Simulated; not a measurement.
Reactions of C2H6AlClSi, SMILES `C=[CH][AlH][SiH2]Cl`.

Calculated with an electronic-structure code (gas phase, PBE0-D4/def2-TZVP geometries, no zero-point term in ΔE). CCSD(T)/CBS adds triple-zeta CCSD(T) − MP2 to the extrapolated MP2 energy (def2 sets, frozen cores). This one scheme is used for every species. DFT in def2-TZVPP. Each species was taken in one conformer, which may not be the lowest.

```
                                                                          reaction  CCSD(T)/CBS(def2) (eV)
                `C=[CH][AlH][SiH2]Cl` + `N=CO` → `O/C=N/[SiH2]Cl` + `C=[CH][AlH2]`                   -0.62
          `C=[CH][AlH][SiH2]Cl` + acetic acid → `CC(=O)O[SiH2]Cl` + `C=[CH][AlH2]`                   -0.87
                       `C=[CH][AlH][SiH2]Cl` + `NCF` → `C=CNCF` + `[AlH2][SiH2]Cl`                    0.58
    `C=[CH][AlH][SiH2]Cl` + `CN[SiH2]Cl` → `CN([SiH2]Cl)[SiH2]Cl` + `C=[CH][AlH2]`                       ?
                 `C=[CH][AlH][SiH2]Cl` + `C1=CN1` → `C=CN1C=C1` + `[AlH2][SiH2]Cl`                    0.55
`C=[CH][AlH][SiH2]Cl` + `N[Si](F)(F)Cl` → `F[Si](F)(Cl)N[SiH2]Cl` + `C=[CH][AlH2]`                   -0.64
                      `C=[CH][AlH][SiH2]Cl` + `SS` → `SS[SiH2]Cl` + `C=[CH][AlH2]`                       ?
```

Fill in the missing values. (Estimate.)

Computed: `C=[CH][AlH][SiH2]Cl` + `CN[SiH2]Cl` → `CN([SiH2]Cl)[SiH2]Cl` + `C=[CH][AlH2]`: -0.66 eV; `C=[CH][AlH][SiH2]Cl` + `SS` → `SS[SiH2]Cl` + `C=[CH][AlH2]`: -0.61 eV.

Largest T1 diagnostic: 0.015, for `CC(=O)O`.

Wall times of runs on species here (4 to 13 atoms): PBE0-D4/def2-TZVPP single point (17 runs), 0.65 to 8.5 s each on 2 to 4 threads, plus one NVIDIA H100 GPU for 2 of the runs; PBE0-D4/def2-TZVP vibrational analysis (12 runs), 11 s to 3.6 min each on 2 to 4 threads, plus one NVIDIA H100 GPU for one of the runs. They ran on various AMD EPYC, Arm Neoverse and Intel Xeon processors (where recorded). Some hosts and some GPUs were shared, and the program was a development build.
